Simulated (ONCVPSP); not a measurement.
How hard is this Ra (Z = 88) ONCV potential?

- Element: radium (Ra)
- Generator: ONCVPSP 4.0.1
- Type: optimised norm-conserving Vanderbilt (ONCV)
- Functional: PBEsol
- Relativity: non-relativistic
- Frozen core: [Xe] 4f14 5d10
- Valence charge: 10
- Reference configuration: 6s2 6p6 7s2
- Partial waves: 6s+7s: rc 3.55 bohr, ncon 5, nbas 8, qcut 4 1/bohr, 3 projectors, debl 2.8 Ha; 6p: rc 2.45 bohr, ncon 4, nbas 8, qcut 3.5 1/bohr, 1 projector; d scattering state at 0.19 Ha: rc 3.40 bohr, ncon 4, nbas 7, qcut 2.8 1/bohr, 1 projector
- Local potential: polynomial inside 1.55 bohr (lpopt 2, dvloc0 6 Ha)
- Core correction: Teter function fitted to the true core (icmod 2), fcfact 0.5

In the d channel the program set the typed energies aside and used 0.050 Ha.

Task: For each optimised wave give the share of its norm inside rc, the residual kinetic energy above qcut (Ha) and the cutoffs (Ha) for errors of 10, 1, 0.1 and 0.01 mHa per electron.

Result:

```
         wave  norm inside rc  residual KE  10 mHa  1 mHa  0.1 mHa  0.01 mHa
           6s           0.988      1.3e-06     3.4    5.1      6.3       7.2
           7s           0.148      1.0e-06     1.6    4.7      6.1       7.0
s projector 3           0.200      8.6e-04     6.1    7.9     18.6      22.9
           6p           0.705      1.5e-03     2.7    7.8     31.1      37.2
d projector 1           0.105      1.0e-04     1.9    3.0      4.0       7.9
```

The occupied waves need 7.8 Ha and 31 Ha for 1 and 0.1 mHa.

Cost: the ONCVPSP run behind this took 5.5 s on one thread (processor not recorded).
